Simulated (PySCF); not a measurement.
The numbers are results of B3LYP-D3(BJ)/def2-TZVP // B3LYP-D3(BJ)/def2-SVP in PySCF 2.14.0, not measurements. All species are isolated molecules in the gas phase. One relaxed conformer stands for a flexible species; it need not be the lowest. B3LYP has the VWN-RPA correlation part, as in Gaussian. Delta-SCF ions had no search for a lower state. 

Reference species: [B(CH3)3(CH3OH)] (neutral, multiplicity 1).

The S1 oscillator strength comes out as 0.010 and the vertical ionisation energy (Delta-SCF) is 9.59 eV. The HOMO comes out as -7.44 eV.

Changed species: [B(CH3)3(H2O)] (adduct with H2O; the reference has adduct with CH3OH).

**Question.** What does the change do to the S1 oscillator strength, vertical ionisation energy (Delta-SCF) and HOMO?

**Answer.** the S1 oscillator strength hardly moves; the vertical ionisation energy (Delta-SCF) increases by 0.25 eV, to 9.84 eV; the HOMO falls by 0.19 eV, to -7.63 eV.
